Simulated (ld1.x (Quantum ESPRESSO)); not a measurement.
## Pseudopotential generation for C (Z = 6): PAW, PBE, non-relativistic.

The input file (ld1.x (Quantum ESPRESSO) 7.5):

```
&input
   title='C', zed=6., rel=0, dft='PBE', iswitch=3,
   config='[He] 2s2 2p0',
   nld=2, rlderiv=3.15, eminld=-5.0, emaxld=5.0, deld=0.02
 /
 &inputp
   pseudotype=3, lpaw=.true., tm=.true., lloc=-1, rcloc=1.70,
   nlcc=.true., new_core_ps=.true., rcore=1.00,
   which_augfun='PSQ', rmatch_augfun_nc=.true.,
   file_pseudopw='C.UPF', file_wfcaegen='ae.wfc', file_wfcncgen='nc.wfc', file_beta='beta', file_chi='chi', file_wfcusgen='us.wfc'
 /
4
2S  1  0   2.00   0.00  1.00  1.25  0.0
2S  1  0   0.00  -0.55  1.00  1.25  0.0
2P  2  1   0.00   0.00  2.35  2.90  0.0
2P  2  1   0.00  -1.95  2.35  2.90  0.0
 &test
   configts(1)='2s2 2p0'
 /
```

Command:

```bash
ld1.x < C.in > C.out
```

Resulting log (shortened: banner, matrices, multipoles, cross overlaps and the repeated all-electron block are left out):

```
Program LD1 v.7.5
     --------------------------- All-electron run ----------------------------

     C

     atomic number is  6.00
     dft =PBE   lsd =0 sic =0 latt =0  beta=0.20 tr2=1.0E-14
     Exchange-correlation= PBE
                           (   1   4   3   4   0   0   0)
     mesh =1073 r(mesh) = 100.30751 a.u. xmin = -7.00 dx = 0.01250
     1 Ry =  13.60569312 eV

     n l     nl                  e(Ry)          e(Ha)          e(eV)
     1 0     1S 1( 2.00)       -22.6684       -11.3342      -308.4199
     2 0     2S 1( 2.00)        -2.9665        -1.4832       -40.3608
     2 1     2P 1( 0.00)        -2.3349        -1.1674       -31.7676

     final scf error:  9.4E-15 reached in  24 iterations

     Etot =     -72.922568 Ry,     -36.461284 Ha,    -992.162078 eV

     Ekin =      72.752247 Ry,      36.376123 Ha,     989.844746 eV
     Encl =    -161.024585 Ry,     -80.512292 Ha,   -2190.851083 eV
     Eh   =      24.070798 Ry,      12.035399 Ha,     327.499897 eV
     Exc  =      -8.721029 Ry,      -4.360514 Ha,    -118.655638 eV

     normalization and overlap integrals

     s(1S/1S) =  1.000000  <r> =   0.2703  <r2> =    0.0989  r(max) =   0.1730
     s(2S/2S) =  1.000000  <r> =   1.3620  <r2> =    2.1864  r(max) =   1.1283
     s(2P/2P) =  1.000000  <r> =   1.3204  <r2> =    2.1397  r(max) =   1.0210

     ------------------------ End of All-electron run ------------------------

     --------------------- Generating PAW atomic setup --------------------

      Generating local potential from pseudized AE potential:
      Matching radius rcloc =   1.7000

      Local pseudo, rcloc= 1.704 Estimated cut-off energy=     7.86 Ry

      Computing core charge for nlcc:

       r > 1.01 : true rho core
      Core charge pseudized with two Bessel functions
      Integrated core pseudo-charge :   0.15
      Wfc-us  2S rcutus= 1.263  Estimated cut-off energy=    28.72 Ry
      Wfc-us  2S rcutus= 1.263  Estimated cut-off energy=    34.67 Ry
      Wfc-us  2P rcutus= 2.881  Estimated cut-off energy=    10.40 Ry
      Wfc-us  2P rcutus= 2.881  Estimated cut-off energy=    18.55 Ry

     Required augmentation: PSQ   radius:    2.900000

     Q pseudized with Bessel functions
     Expected ecutrho=     180.2856 due to l1=  0   l2=  1

     Estimated PAW energy =  -15.191166 Ryd

     ------------------- End of pseudopotential generation -------------------

     Computing logarithmic derivative in   3.16455
     Computing logarithmic derivative in   3.16455
     Computing the partial wave expansion
     R is outside the sphere for l=    0 j= 0.00
     R is outside the sphere for l=    0 j= 0.00
     R is outside the sphere for l=    1 j= 0.00
     R is outside the sphere for l=    1 j= 0.00

     ---------------------- Testing the pseudopotential ----------------------

     C

     atomic number is  6.00   valence charge is  4.00
     dft = SLA  PW   PBX  PBC   lsd =0 sic =0 latt =0  beta=0.20 tr2=1.0E-14
     mesh =1073 r(mesh) = 100.30751 xmin = -7.00 dx = 0.01250

     n l     nl             e AE (Ry)        e PS (Ry)    De AE-PS (Ry)
     1 0     2S   1( 2.00)       -2.96647       -2.96647        0.00000
     2 1     2P   1( 0.00)       -2.33488       -2.33488        0.00000

     eps = 5.9E-25  iter =  1

     Etot =     -72.922568 Ry,     -36.461284 Ha,    -992.162078 eV
     Etotps =   -15.191166 Ry,      -7.595583 Ha,    -206.686347 eV

     Ekin =       8.873246 Ry,       4.436623 Ha,     120.726665 eV
     Encl =     -18.000520 Ry,      -9.000260 Ha,    -244.909546 eV
     Ehrt =       2.657136 Ry,       1.328568 Ha,      36.152172 eV
     Ecxc =      -8.721029 Ry,      -4.360514 Ha,    -118.655638 eV
     (Ecc =      -0.118547 Ry,      -0.059274 Ha,      -1.612918 eV)

     ---------------------- End of pseudopotential test ----------------------
```

The ghost test of this file was not conclusive. Its overlap operator is not positive definite in a basis up to 400 Ry (lowest eigenvalue p -0.22), so the file is unfit for use: the generalised eigenproblem breaks down once the basis is large enough, and its test numbers describe a broken file.

Generation and configuration tests took about 2.6 s on one core of a shared server CPU.

Transferability test of the new file with ld1.x, input:

```
&input
   title='C', zed=6., rel=0, dft='PBE', iswitch=2,
   config='[He] 2s2 2p0'
 /
 &test
   file_pseudo='C.UPF', nconf=8,
   configts(1)='2s2 2p0',
   configts(2)='2s2 2p2',
   configts(3)='2s2 2p1',
   configts(4)='2s1 2p0',
   configts(5)='2s1 2p3',
   configts(6)='2s2 2p1.5',
   configts(7)='2s1 2p2',
   configts(8)='2s2 2p2.3'
 /
```

```bash
ld1.x < C.test.in > C.test.out
```

Pseudopotential blocks of its output, shortened (energy terms left out; the distinct warnings before each block abridged to one line each):

```
     ---------------------- Testing the pseudopotential ----------------------

     n l     nl             e AE (Ry)        e PS (Ry)    De AE-PS (Ry)
     1 0     2S   1( 2.00)       -2.96647       -2.96647       -0.00000
     2 1     2P   1( 0.00)       -2.33488       -2.33488       -0.00000

     eps = 4.7E-19  iter =  1

     Etot =     -72.922568 Ry,     -36.461284 Ha,    -992.162078 eV
     Etotps =   -15.191166 Ry,      -7.595583 Ha,    -206.686347 eV

     ---------------------- End of pseudopotential test ----------------------

          BEWARE! Errors in PS-KS equations
     Warning: n=1, l=0 expected 0 nodes, found 1
     Warning: n=2, l=1 expected 0 nodes, found 1
     ---------------------- Testing the pseudopotential ----------------------

     n l     nl             e AE (Ry)        e PS (Ry)    De AE-PS (Ry)
     1 0     2S   1( 2.00)       -1.00980       -1.09559        0.08579  !
     2 1     2P   1( 2.00)       -0.38872       -0.38872        0.00000

     eps = 1.2E-26  iter =  6

     Etot =     -75.496848 Ry,     -37.748424 Ha,   -1027.186943 eV
     Etotps =    -9.923031 Ry,      -4.961515 Ha,    -135.009710 eV
     dEtot_ae =      -2.574280 Ry
     dEtot_ps =       5.268136 Ry,   Delta E=      -7.842416 Ry

     ---------------------- End of pseudopotential test ----------------------

          BEWARE! Errors in PS-KS equations
     ---------------------- Testing the pseudopotential ----------------------

     n l     nl             e AE (Ry)        e PS (Ry)    De AE-PS (Ry)
     1 0     2S   1( 2.00)       -1.89219       -2.96647        1.07428  !
     2 1     2P   1( 1.00)       -1.25009       -1.25009        0.00000

     eps = 5.9E-15  iter = 17

     Etot =     -74.698268 Ry,     -37.349134 Ha,   -1016.321707 eV
     Etotps =   -16.441259 Ry,      -8.220630 Ha,    -223.694727 eV
     dEtot_ae =      -1.775700 Ry
     dEtot_ps =      -1.250093 Ry,   Delta E=      -0.525607 Ry

     ---------------------- End of pseudopotential test ----------------------

          ---------------------- Testing the pseudopotential ----------------------

     n l     nl             e AE (Ry)        e PS (Ry)    De AE-PS (Ry)
     1 0     2S   1( 1.00)       -4.12179       -4.12259        0.00080
     2 1     2P   1( 0.00)       -3.53530       -3.53032       -0.00498

     eps = 1.8E-15  iter =  9

     Etot =     -69.381938 Ry,     -34.690969 Ha,    -943.989360 eV
     Etotps =   -11.650184 Ry,      -5.825092 Ha,    -158.508828 eV
     dEtot_ae =       3.540630 Ry
     dEtot_ps =       3.540982 Ry,   Delta E=      -0.000353 Ry

     ---------------------- End of pseudopotential test ----------------------

          BEWARE! Errors in PS-KS equations
     ---------------------- Testing the pseudopotential ----------------------

     n l     nl             e AE (Ry)        e PS (Ry)    De AE-PS (Ry)
     1 0     2S   1( 1.00)       -1.04274       -1.03909       -0.00365
     2 1     2P   1( 3.00)       -0.41995       -0.41995        0.00000

     eps = 2.5E-29  iter =  6

     Etot =     -74.874839 Ry,     -37.437420 Ha,   -1018.724086 eV
     Etotps =    -9.253343 Ry,      -4.626671 Ha,    -125.898140 eV
     dEtot_ae =      -1.952272 Ry
     dEtot_ps =       5.937824 Ry,   Delta E=      -7.890095 Ry

     ---------------------- End of pseudopotential test ----------------------

          BEWARE! Errors in PS-KS equations
     ---------------------- Testing the pseudopotential ----------------------

     n l     nl             e AE (Ry)        e PS (Ry)    De AE-PS (Ry)
     1 0     2S   1( 2.00)       -1.42320       -1.67377        0.25057  !
     2 1     2P   1( 1.50)       -0.78821       -0.78821        0.00000

     eps = 5.4E-28  iter =  6

     Etot =     -75.205419 Ry,     -37.602710 Ha,   -1023.221858 eV
     Etotps =   -11.484283 Ry,      -5.742141 Ha,    -156.251625 eV
     dEtot_ae =      -2.282852 Ry
     dEtot_ps =       3.706884 Ry,   Delta E=      -5.989735 Ry

     ---------------------- End of pseudopotential test ----------------------

          BEWARE! Errors in PS-KS equations
     ---------------------- Testing the pseudopotential ----------------------

     n l     nl             e AE (Ry)        e PS (Ry)    De AE-PS (Ry)
     1 0     2S   1( 1.00)       -1.89887       -2.38793        0.48906  !
     2 1     2P   1( 2.00)       -1.25677       -1.93201        0.67524  !

     eps = 3.1E-15  iter = 34

     Etot =     -74.056137 Ry,     -37.028068 Ha,   -1007.585070 eV
     Etotps =   -13.206371 Ry,      -6.603185 Ha,    -179.681825 eV
     dEtot_ae =      -1.133569 Ry
     dEtot_ps =       1.984796 Ry,   Delta E=      -3.118365 Ry

     ---------------------- End of pseudopotential test ----------------------

          BEWARE! Errors in PS-KS equations
     ---------------------- Testing the pseudopotential ----------------------

     n l     nl             e AE (Ry)        e PS (Ry)    De AE-PS (Ry)
     1 0     2S   1( 2.00)       -0.79468       -0.75004       -0.04464  !
     2 1     2P   1( 2.30)       -0.18427       -0.18427        0.00000

     eps = 1.4E-26  iter =  6

     Etot =     -75.582053 Ry,     -37.791027 Ha,   -1028.346222 eV
     Etotps =    -8.878325 Ry,      -4.439163 Ha,    -120.795766 eV
     dEtot_ae =      -2.659485 Ry
     dEtot_ps =       6.312841 Ry,   Delta E=      -8.972327 Ry

     ---------------------- End of pseudopotential test ----------------------
```
